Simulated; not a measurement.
Someone meant to run CCSD/STO-3G on diethylamine (C4H11N), singlet, geometry from GFN2-xTB.

Input for the program:
Input:
```yaml
crystal:
  periodic: [false, false, false]
  atoms:
    - {symbol: C, position_ang: [2.28793488, -0.62971732, 0.05843204]}
    - {symbol: C, position_ang: [0.97889408, 0.06014179, 0.41390614]}
    - {symbol: N, position_ang: [0.01613583, -0.10312717, -0.66049650]}
    - {symbol: C, position_ang: [-1.21787884, 0.64077655, -0.47850775]}
    - {symbol: C, position_ang: [-2.10878818, -0.00609987, 0.57774295]}
    - {symbol: H, position_ang: [2.10201764, -1.67465373, -0.17445240]}
    - {symbol: H, position_ang: [2.74636224, -0.15883979, -0.80929770]}
    - {symbol: H, position_ang: [2.98377511, -0.57157531, 0.89148122]}
    - {symbol: H, position_ang: [1.16993213, 1.12675942, 0.63932789]}
    - {symbol: H, position_ang: [0.56033413, -0.39976352, 1.31290617]}
    - {symbol: H, position_ang: [0.45249906, 0.17867285, -1.53367834]}
    - {symbol: H, position_ang: [-1.03058666, 1.69486633, -0.20034246]}
    - {symbol: H, position_ang: [-1.74571866, 0.63425830, -1.43585579]}
    - {symbol: H, position_ang: [-1.67942816, 0.09801198, 1.57038076]}
    - {symbol: H, position_ang: [-2.22557056, -1.06346691, 0.35737618]}
    - {symbol: H, position_ang: [-3.08753859, 0.46701373, 0.57618956]}
basis:
  gaussian:
    orbitals: STO-3G
magnetization: {spin_polarized: true, initial_magnetization: 1}
correlation: {method: ccsd}
```

It wrote (shortened):

```
Error: a molecule whose nuclei and cores have a total charge of 42 cannot have a net charge of 0 together with 1 unpaired electrons
```

Task: Find the mistake and give the fix.

Result: initial_magnetization was given the multiplicity, not the unpaired electrons. The program stops before any SCF cycle: `Error: a molecule whose nuclei and cores have a total charge of 42 cannot have a net charge of 0 together with 1 unpaired electrons`. Mend: 0.
```diff
     orbitals: STO-3G
-magnetization: {spin_polarized: true, initial_magnetization: 1}
+magnetization: {spin_polarized: false}
 correlation: {method: ccsd}
```
The mended run converges to -210.10361 Eh.
